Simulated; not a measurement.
Input file for Al(OH)3(NH3) (AlH6NO3), SMILES N.[OH][Al]([OH])[OH] (of its parts, which are bonded in the computed structure), neutral, multiplicity 1, PBE-D3(BJ)/def2-SVP.

Input:
```yaml
crystal:
  periodic: [false, false, false]
  atoms:
    - {symbol: Al, position_ang: [-0.20219854, 0.14538029, 0.17307856]}
    - {symbol: O, position_ang: [0.06662165, 1.67932653, -0.44015391]}
    - {symbol: H, position_ang: [0.40685125, 2.52859105, -0.21027717]}
    - {symbol: O, position_ang: [0.45944768, -0.24251640, 1.66026101]}
    - {symbol: H, position_ang: [0.30176481, -0.74299802, 2.44413153]}
    - {symbol: O, position_ang: [-1.55939135, -0.68731061, -0.33792213]}
    - {symbol: H, position_ang: [-2.37238983, -0.60140294, -0.80811172]}
    - {symbol: N, position_ang: [1.18868857, -0.85919943, -1.01525674]}
    - {symbol: H, position_ang: [1.01877910, -1.85571932, -0.97423697]}
    - {symbol: H, position_ang: [2.12298577, -0.66071521, -0.68149946]}
    - {symbol: H, position_ang: [1.09634604, -0.53929932, -1.97071004]}
basis:
  gaussian:
    orbitals: def2-SVP
hamiltonian:
  xc: pbe
  dispersion: d3bj
relax: {f_tol: 0.002, max_steps: 200}
```

Log of the run:

```
WARN dft: RAYON_NUM_THREADS=1 ignored (pool sized by the plan → 1); use --threads N
Functional definition: PBE
integrals: 0.05 GiB planned
1142 factors; their error is unknown
mean field: 0.27 GiB planned
mean field evaluation 1: about -14288.1945 eV, gradient 1.1e2 eV
mean field evaluation 2: about -14203.6154 eV, gradient 2.2e2 eV
mean field evaluation 4: about -14309.8949 eV, gradient 2.0e1 eV
mean field evaluation 8: about -14310.6059 eV, gradient 1.7e-1 eV
mean field -14310.60599395 eV, -525.9050702004 hartree, gradient 7.9e-5 eV, S^2 0.000000; 0 other end points of the search recorded, 0 dependent functions left out
the calculation of the forces begins
reference -14310.60603486 eV, -525.9050717038 hartree; 25, 25 occupied and 79, 79 virtual orbitals, 1142 factors
relax step   1: F+E_penalty+E_count = -14310.79143525 eV  Δ(F+E_penalty+E_count) = +0.000e0 eV  max|allowed force component| = 1.051e0 eV/Å  Δτ_max = 0.0000 Å  (24 SCF iters, accepted)
these checks for a lower state are left out or cut short: starts, cluster_reference, orbital_swaps, neighbouring_geometries, increment
integrals: 0.05 GiB planned
1142 factors; their error is unknown
mean field: 0.27 GiB planned
mean field evaluation 16: about -14310.7354 eV, gradient 4.4e0 eV
mean field -14310.73641976 eV, -525.9098632605 hartree, gradient 1.3e-5 eV, S^2 0.000000; 0 other end points of the search recorded, 0 dependent functions left out
the calculation of the forces begins
reference -14310.73646094 eV, -525.9098647738 hartree; 25, 25 occupied and 79, 79 virtual orbitals, 1142 factors
relax step   2: F+E_penalty+E_count = -14310.91967658 eV  Δ(F+E_penalty+E_count) = -1.282e-1 eV  max|allowed force component| = 7.696e-1 eV/Å  Δτ_max = 0.0531 Å  (26 SCF iters, accepted)
these checks for a lower state are left out or cut short: starts, cluster_reference, orbital_swaps, neighbouring_geometries, increment
integrals: 0.05 GiB planned
1142 factors; their error is unknown
mean field: 0.27 GiB planned
mean field -14310.81853127 eV, -525.9128808030 hartree, gradient 7.7e-6 eV, S^2 0.000000; 0 other end points of the search recorded, 0 dependent functions left out
the calculation of the forces begins
reference -14310.81857278 eV, -525.9128823283 hartree; 25, 25 occupied and 79, 79 virtual orbitals, 1142 factors
relax step   3: F+E_penalty+E_count = -14311.00028538 eV  Δ(F+E_penalty+E_count) = -8.061e-2 eV  max|allowed force component| = 4.979e-1 eV/Å  Δτ_max = 0.1318 Å  (26 SCF iters, accepted)
these checks for a lower state are left out or cut short: starts, cluster_reference, orbital_swaps, neighbouring_geometries, increment
integrals: 0.05 GiB planned
1142 factors; their error is unknown
mean field: 0.27 GiB planned
mean field evaluation 32: about -14311.0470 eV, gradient 7.1e-3 eV
mean field -14311.00105847 eV, -525.9195885538 hartree, gradient 1.3e-5 eV, S^2 0.000000; 0 other end points of the search recorded, 0 dependent functions left out
the calculation of the forces begins
reference -14311.00110006 eV, -525.9195900824 hartree; 25, 25 occupied and 79, 79 virtual orbitals, 1142 factors
relax step   4: F+E_penalty+E_count = -14311.18560586 eV  Δ(F+E_penalty+E_count) = -1.853e-1 eV  max|allowed force component| = 5.662e-1 eV/Å  Δτ_max = 0.2000 Å  (31 SCF iters, accepted)
these checks for a lower state are left out or cut short: starts, cluster_reference, orbital_swaps, neighbouring_geometries, increment
integrals: 0.05 GiB planned
1142 factors; their error is unknown
mean field: 0.27 GiB planned
mean field -14311.04281075 eV, -525.9211229217 hartree, gradient 2.5e-5 eV, S^2 0.000000; 0 other end points of the search recorded, 0 dependent functions left out
the calculation of the forces begins
reference -14311.04285214 eV, -525.9211244430 hartree; 25, 25 occupied and 79, 79 virtual orbitals, 1142 factors
relax step   5: F+E_penalty+E_count = -14311.22747320 eV  Δ(F+E_penalty+E_count) = -4.187e-2 eV  max|allowed force component| = 6.081e-2 eV/Å  Δτ_max = 0.1562 Å  (26 SCF iters, accepted)
these checks for a lower state are left out or cut short: starts, cluster_reference, orbital_swaps, neighbouring_geometries, increment
integrals: 0.05 GiB planned
1142 factors; their error is unknown
mean field: 0.27 GiB planned
mean field -14311.04769673 eV, -525.9213024784 hartree, gradient 2.0e-5 eV, S^2 0.000000; 0 other end points of the search recorded, 0 dependent functions left out
the calculation of the forces begins
reference -14311.04773831 eV, -525.9213040064 hartree; 25, 25 occupied and 79, 79 virtual orbitals, 1142 factors
relax step   6: F+E_penalty+E_count = -14311.23265947 eV  Δ(F+E_penalty+E_count) = -5.186e-3 eV  max|allowed force component| = 3.377e-2 eV/Å  Δτ_max = 0.1153 Å  (26 SCF iters, accepted)
these checks for a lower state are left out or cut short: starts, cluster_reference, orbital_swaps, neighbouring_geometries, increment
integrals: 0.05 GiB planned
1142 factors; their error is unknown
mean field: 0.27 GiB planned
mean field -14311.04798644 eV, -525.9213131249 hartree, gradient 1.2e-5 eV, S^2 0.000000; 0 other end points of the search recorded, 0 dependent functions left out
the calculation of the forces begins
reference -14311.04802802 eV, -525.9213146531 hartree; 25, 25 occupied and 79, 79 virtual orbitals, 1142 factors
relax step   7: F+E_penalty+E_count = -14311.23310638 eV  Δ(F+E_penalty+E_count) = -4.469e-4 eV  max|allowed force component| = 1.617e-2 eV/Å  Δτ_max = 0.0232 Å  (27 SCF iters, accepted)
these checks for a lower state are left out or cut short: starts, cluster_reference, orbital_swaps, neighbouring_geometries, increment
integrals: 0.05 GiB planned
1142 factors; their error is unknown
mean field: 0.27 GiB planned
mean field evaluation 64: about -14311.0481 eV, gradient 1.2e-5 eV
mean field -14311.04805074 eV, -525.9213154879 hartree, gradient 1.2e-5 eV, S^2 0.000000; 0 other end points of the search recorded, 0 dependent functions left out
the calculation of the forces begins
reference -14311.04809235 eV, -525.9213170169 hartree; 25, 25 occupied and 79, 79 virtual orbitals, 1142 factors
relax step   8: F+E_penalty+E_count = -14311.23313407 eV  Δ(F+E_penalty+E_count) = -2.768e-5 eV  max|allowed force component| = 2.670e-2 eV/Å  Δτ_max = 0.0222 Å  (27 SCF iters, accepted)
these checks for a lower state are left out or cut short: starts, cluster_reference, orbital_swaps, neighbouring_geometries, increment
integrals: 0.05 GiB planned
1142 factors; their error is unknown
mean field: 0.27 GiB planned
mean field -14311.04808976 eV, -525.9213169219 hartree, gradient 1.9e-5 eV, S^2 0.000000; 0 other end points of the search recorded, 0 dependent functions left out
the calculation of the forces begins
reference -14311.04813136 eV, -525.9213184505 hartree; 25, 25 occupied and 79, 79 virtual orbitals, 1142 factors
relax step   9: F+E_penalty+E_count = -14311.23319693 eV  Δ(F+E_penalty+E_count) = -6.287e-5 eV  max|allowed force component| = 1.143e-2 eV/Å  Δτ_max = 0.0035 Å  (21 SCF iters, accepted)
these checks for a lower state are left out or cut short: starts, cluster_reference, orbital_swaps, neighbouring_geometries, increment
integrals: 0.05 GiB planned
1142 factors; their error is unknown
mean field: 0.27 GiB planned
mean field -14311.04812510 eV, -525.9213182205 hartree, gradient 5.8e-6 eV, S^2 0.000000; 0 other end points of the search recorded, 0 dependent functions left out
the calculation of the forces begins
reference -14311.04816670 eV, -525.9213197492 hartree; 25, 25 occupied and 79, 79 virtual orbitals, 1142 factors
relax step  10: F+E_penalty+E_count = -14311.23320687 eV  Δ(F+E_penalty+E_count) = -9.939e-6 eV  max|allowed force component| = 6.650e-4 eV/Å  Δτ_max = 0.0010 Å  (21 SCF iters, accepted)
integrals: 0.05 GiB planned
1142 factors; their error is unknown
mean field: 0.27 GiB planned
mean field evaluation 96: about -14311.0481 eV, gradient 1.5e-5 eV
mean field -14311.04812510 eV, -525.9213182205 hartree, gradient 5.8e-6 eV, S^2 0.000000; 1 other end points of the search recorded, 0 dependent functions left out
the calculation of the forces begins
reference -14311.04816670 eV, -525.9213197492 hartree; 25, 25 occupied and 79, 79 virtual orbitals, 1142 factors
Total energy: -14311.23324847 eV, -525.9281213790 hartree
Atom 0 at    -0.115719     0.082578     0.098874 Å, force     0.000380    -0.000261    -0.000281 eV/Å
Atom 1 at    -0.016396     1.653806    -0.658762 Å, force    -0.000046    -0.000371     0.000228 eV/Å
Atom 2 at     0.075712     2.434293    -0.091627 Å, force    -0.000081    -0.000197    -0.000021 eV/Å
Atom 3 at     0.665904    -0.126945     1.647332 Å, force    -0.000142    -0.000095    -0.000225 eV/Å
Atom 4 at     0.132391    -0.435642     2.395234 Å, force    -0.000044     0.000147    -0.000232 eV/Å
Atom 5 at    -1.513209    -0.906058    -0.250866 Å, force     0.000293     0.000251     0.000031 eV/Å
Atom 6 at    -2.345595    -0.464707    -0.478054 Å, force     0.000167     0.000117     0.000059 eV/Å
Atom 7 at     1.236408    -0.892394    -1.056270 Å, force     0.000621    -0.000455    -0.000429 eV/Å
Atom 8 at     0.780953    -1.678235    -1.539527 Å, force    -0.000662    -0.000057     0.000238 eV/Å
Atom 9 at     2.000480    -1.255049    -0.470459 Å, force    -0.000179     0.000256     0.000606 eV/Å
Atom 10 at     1.626575    -0.247511    -1.756572 Å, force    -0.000308     0.000665     0.000026 eV/Å
Dipole moment:     0.379837    -0.275663    -0.324765 e Å
```

The calculation finished and met its thresholds.
